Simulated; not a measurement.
Basis sets compared for mer-MnBr3(THF)3 (C₁₂H₂₄Br₃MnO₃). Charge 0, multiplicity 5. Geometry PBE-D4/def2-SVP. The program on 4 threads of AMD EPYC 7R13 on a shared host and a share (37 GiB) of an NVIDIA H100 80GB HBM3; times are rough, and most runs start from earlier orbitals.

```xyz
43

Br    0.991    1.939   -1.259
Br   -0.422   -1.265    2.142
Br    1.476    1.682    2.204
C    -2.008   -1.134   -0.866
C    -2.326   -1.622   -2.276
C    -0.977   -2.202   -2.728
C     0.011   -1.188   -2.162
C     2.561   -2.076    0.778
C     4.030   -2.350    0.480
C     4.600   -0.925    0.459
C     3.495   -0.143   -0.249
C    -2.015    2.711    0.070
C    -3.185    3.330    0.828
C    -2.782    3.048    2.282
C    -2.193    1.641    2.190
Mn    0.352    0.403    0.531
O    -0.612   -0.729   -0.929
O     2.257   -0.846    0.069
O    -1.653    1.533    0.839
H    -2.596   -0.260   -0.528
H    -2.094   -1.933   -0.099
H    -3.150   -2.361   -2.287
H    -2.618   -0.772   -2.928
H    -0.816   -3.202   -2.274
H    -0.888   -2.305   -3.826
H     1.006   -1.595   -1.899
H     0.153   -0.305   -2.821
H     1.858   -2.856    0.422
H     2.378   -1.922    1.863
H     4.499   -3.005    1.240
H     4.149   -2.835   -0.512
H     4.728   -0.549    1.495
H     5.575   -0.842   -0.060
H     3.398    0.905    0.095
H     3.612   -0.142   -1.354
H    -2.248    2.385   -0.963
H    -1.141    3.395    0.023
H    -3.311    4.407    0.602
H    -4.136    2.813    0.577
H    -2.001    3.767    2.608
H    -3.624    3.108    2.998
H    -1.373    1.451    2.909
H    -2.961    0.847    2.314
```

Single mean-field runs in def2-SVP, def2-TZVP are fitted with def2-universal-jkfit. At PBE0-D4/def2-SVP, PBE0-D4/def2-TZVP the charge 0 quintet is spin-contaminated (final ⟨S²⟩ up to 6.21, 6.00 for a pure state). No other spin state of charge 0 was run.

Binding counts from free atoms (Br doublet, C triplet, Mn sextet, O triplet, H doublet) in the same basis, without a counterpoise term.

```
           level  functions  energy (Eh)  HOMO (eV)  LUMO (eV)  binding per atom (eV)  wall time
 PBE-D4/def2-SVP        457   -9567.2288      -5.04      -3.88                   4.25      8.5 s
PBE0-D4/def2-SVP        457   -9567.5975      -6.38      -3.76                   4.17      9.5 s
```

Problem. Estimate the rows for PBE-D4/def2-TZVP (with forces), PBE0-D4/def2-TZVP.

Solution. 
```csv
level,functions,energy (Eh),HOMO (eV),LUMO (eV),binding per atom (eV),wall time
PBE-D4/def2-TZVP (with forces),798,-9569.0785,-5.17,-4.03,4.19,9.5 s
PBE0-D4/def2-TZVP,798,-9569.4299,-6.56,-3.81,4.11,11 s
```
